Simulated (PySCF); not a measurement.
Input for PySCF:
```python
from pyscf import gto, scf, dft

mol = gto.Mole()
mol.atom = '''
    P    -0.07861749    0.00883529    0.01794305
    H     0.12409487    1.50239459    0.00732037
    H     2.07350453   -0.23302721   -0.47324058
    H    -0.21129129   -1.49259517    0.01258066
'''
mol.basis = 'def2-svp'
mol.spin = 2
mol.verbose = 4
mol.build()

mf = dft.UKS(mol)
mf.xc = 'm062x'
mf.kernel()
mf.analyze()
```

Task: What total energy does M062X/def2-SVP (PySCF) give?

Result: -342.7870 Eh

Task: Give the number of basis functions at the level M062X/def2-SVP.

Result: 33

These values belong to the state on which the SCF converged, which isn't shown to be the lowest.
